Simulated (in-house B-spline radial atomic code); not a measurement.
## Ionising the hassium ion Hs⁵⁺ with different functionals

Computed with a radial B-spline atomic code at the basis-set limit: scalar-relativistic (spin-free X2C) Hamiltonian, Fermi nucleus of rms radius 5.96664 fm, spin-polarised at highest spin, spherical fractional occupations for the functionals. The ionisation energy is the difference of two self-consistent energies, [Rn] 5f14 6d3 → [Rn] 5f14 6d2, without Breit or QED terms; ε is the level of the shell that loses the electron (its least bound occupied spin orbital). There is no spin-orbit coupling in this Hamiltonian.

Hybrids are left out here: with spherical fractional occupations of an open shell their exact exchange keeps a self-interaction that integer-occupation calculations don't have.

```json
{"method": "LDA VWN5", "rung": "LDA", "ΔSCF (eV)": "64.21", "-ε(6d) (eV)": "57.83"}
{"method": "LDA PW92", "rung": "LDA", "ΔSCF (eV)": "64.20", "-ε(6d) (eV)": "57.82"}
{"method": "LDA exchange-only", "rung": "LDA", "ΔSCF (eV)": "62.88", "-ε(6d) (eV)": "56.55"}
{"method": "PBE", "rung": "GGA", "ΔSCF (eV)": "?", "-ε(6d) (eV)": "?"}
{"method": "PBEsol", "rung": "GGA", "ΔSCF (eV)": "63.99", "-ε(6d) (eV)": "57.64"}
{"method": "BLYP", "rung": "GGA", "ΔSCF (eV)": "63.73", "-ε(6d) (eV)": "57.34"}
{"method": "RPBE", "rung": "GGA", "ΔSCF (eV)": "63.83", "-ε(6d) (eV)": "57.50"}
{"method": "PW91", "rung": "GGA", "ΔSCF (eV)": "64.01", "-ε(6d) (eV)": "57.66"}
{"method": "BP86", "rung": "GGA", "ΔSCF (eV)": "64.00", "-ε(6d) (eV)": "57.65"}
{"method": "AM05", "rung": "GGA", "ΔSCF (eV)": "63.98", "-ε(6d) (eV)": "57.63"}
{"method": "OLYP", "rung": "GGA", "ΔSCF (eV)": "?", "-ε(6d) (eV)": "?"}
{"method": "TPSS", "rung": "meta-GGA", "ΔSCF (eV)": "63.80", "-ε(6d) (eV)": "57.48"}
{"method": "SCAN", "rung": "meta-GGA", "ΔSCF (eV)": "64.29", "-ε(6d) (eV)": "57.94"}
{"method": "r2SCAN", "rung": "meta-GGA", "ΔSCF (eV)": "64.01", "-ε(6d) (eV)": "57.75"}
{"method": "M06-L", "rung": "meta-GGA", "ΔSCF (eV)": "63.23", "-ε(6d) (eV)": "56.97"}
{"method": "revTPSS", "rung": "meta-GGA", "ΔSCF (eV)": "63.82", "-ε(6d) (eV)": "57.50"}
```

What does PBE give?

ΔSCF 63.92 eV, and -ε(6d) = 57.57 eV.

What does OLYP give?

ΔSCF 64.01 eV, and -ε(6d) = 57.66 eV.

How do they compare with the NIST value?

NIST lists 64.0 eV ± 0.5 (semi-empirical, ground level to ground level). Errors run from -1.12 to +0.29 eV; BP86 is closest (+0.00 eV), though others lie within the uncertainty of it, and part of that can be cancellation, since the calculations leave out spin-orbit coupling, Breit-QED terms, multiplet and fine-structure energies.

Time and hardware: 16 timed runs behind this took 0.18 to 2.2 s of wall time each (median 0.21 s), on one thread (processor not recorded).
